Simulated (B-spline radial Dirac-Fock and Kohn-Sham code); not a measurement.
**What relativity does to the binding energies of Pa⁸⁴⁺**

System: Pa⁸⁴⁺, [He] 2s2 2p3.

Both columns are ΔSCF binding energies of the configuration average from a radial finite-basis atomic code: non-relativistic Hartree-Fock with a point nucleus, and Dirac-Fock with a finite nucleus and the Coulomb interaction alone, averaged over the two j levels with weights 2j+1.

```csv
shell,Hartree-Fock (eV),Dirac-Fock (eV),shift (eV),shift (%)
1s,108464.2,123688.4,+15224.16,+14.04
2s,25757.7,30354.1,+4596.41,+17.84
2p,25465.7,27325.2,+1859.49,+7.30
```

Relativity binds 1s, 2s, 2p more strongly, among those listed most of all 2s in relative terms.

Values without a named source are computed, but for edge energies of neutral atoms, which are taken from tables.
